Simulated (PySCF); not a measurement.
Isomers of C4H11Si3 (doublet state), one GFN2-xTB conformer each. Single-point energies are computed at B3LYP/pcH-1 (PySCF, gas phase, no added dispersion term), electronic only. GFN2-xTB treats the open shell by occupation alone, and not every SCF solution was tested for stability.

```
                        SMILES  GFN2-xTB relative energy (kJ/mol)
 [CH2]C#C[SiH2]C([SiH3])[SiH3]                               17.1
CC#C[SiH2][C@@H]([SiH2])[SiH3]                               12.1
      CC#C[SiH]C([SiH3])[SiH3]                                0.0
```

Conformers: `[CH2:1][C:2]#[C:3][SiH2:4][CH:5]([SiH3:6])[SiH3:7]` (doublet state) with C3–Si4–C5–Si6 65°; `[CH3:1][C:2]#[C:3][SiH2:4][C@@H:5]([SiH2:6])[SiH3:7]` (doublet state) with C3–Si4–C5–Si6 176°, Si4–C5–Si6–H -66° and 61°; `[CH3:1][C:2]#[C:3][SiH:4][CH:5]([SiH3:6])[SiH3:7]` (doublet state) with C3–Si4–C5–Si6 -67°.

Q: What does B3LYP/pcH-1 give for the same structures?

A: 
```csv
SMILES,B3LYP/pcH-1 E (Eh),B3LYP/pcH-1 (kJ/mol),GFN2-xTB (kJ/mol),point group
CC#C[SiH]C([SiH3])[SiH3],-1027.48969,0.0,0.0,C1
[CH2]C#C[SiH2]C([SiH3])[SiH3],-1027.48761,5.4,17.1,–
CC#C[SiH2][C@@H]([SiH2])[SiH3],-1027.48738,6.1,12.1,C1
```

Both levels put the same isomer lowest; measured from each level's own lowest isomer, the values differ by up to 11.7 kJ/mol ([CH2]C#C[SiH2]C([SiH3])[SiH3]: 17.1 against 5.4). Neighbours under 21 kJ/mol apart (CC#C[SiH]C([SiH3])[SiH3] and [CH2]C#C[SiH2]C([SiH3])[SiH3]; [CH2]C#C[SiH2]C([SiH3])[SiH3] and CC#C[SiH2][C@@H]([SiH2])[SiH3]) can change places with a better method, another conformer or zero-point energy.

Time and hardware: 3 timed runs behind this (inputs of 18 atoms) needed 2 to 3.9 min of wall time each, on one thread of various AMD EPYC, Arm Neoverse and Intel Xeon processors. The hosts were shared with other jobs.
